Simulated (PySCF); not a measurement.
**One molecule, a ladder of functionals, a line**

Molecule: `Cl[Si](Cl)(Br)Br`, Br₂Cl₂Si.

Mapped SMILES: `[Cl:1][Si:2]([Cl:3])([Br:4])[Br:5]`.

GIAO shieldings (ppm, equivalent atoms averaged) in PySCF on the PBE0-D3(BJ)/def2-SVP geometry, basis pcSseg-2, gas phase, non-relativistic:

| functional | exact exchange (%) | σ(Cl1/Cl3) | σ(Si2) | σ(Br4/Br5) |
| --- | --- | --- | --- | --- |
| BLYP | 0 | 657.0 | 277.5 | 2032.6 |
| BP86 | 0 | 663.9 | 291.7 | 2050.4 |
| PBE | 0 | 665.8 | 294.1 | 2058.3 |
| B3LYP | 20 | 695.1 | 290.9 | 2121.3 |
| PBE0 | 25 | 713.4 | 310.3 | 2168.3 |
| BHandHLYP | 50 | 743.7 | 314.0 | 2236.3 |
| HF | 100 | 814.5 | 361.5 | 2406.0 |

Q: Fit each shielding as a line in the percentage of exact exchange.

A: σ(Cl1/Cl3) = 665.0 + 1.53 x (rms 5.2 ppm); σ(Si2) = 285.7 + 0.72 x (rms 7.3 ppm); σ(Br4/Br5) = 2053.0 + 3.60 x (rms 12.9 ppm). The functionals also differ in their semilocal parts, which the line can't hold; Hartree–Fock has no correlation at all.

Q: What does the line predict for mPW1PW91 (25 %), and what does the run give?

A: σ(Cl1/Cl3): 703.2 predicted, 713.5 computed; σ(Si2): 303.7 predicted, 308.6 computed; σ(Br4/Br5): 2143.0 predicted, 2166.3 computed ppm.

Cost: 8 timed runs behind this (inputs of 5 atoms) took 28 to 48 s of wall time each (median 40 s), on one thread of Arm Neoverse V1 (where recorded). Of these: HF/pcSseg-2 NMR shielding, 28 s; PBE0/pcSseg-2 NMR shielding, 37 s; PBE/pcSseg-2 NMR shielding, 40 s; BHandHLYP/pcSseg-2 NMR shielding, 48 s. Each time covers all that its run computed. Some hosts were shared with other jobs.
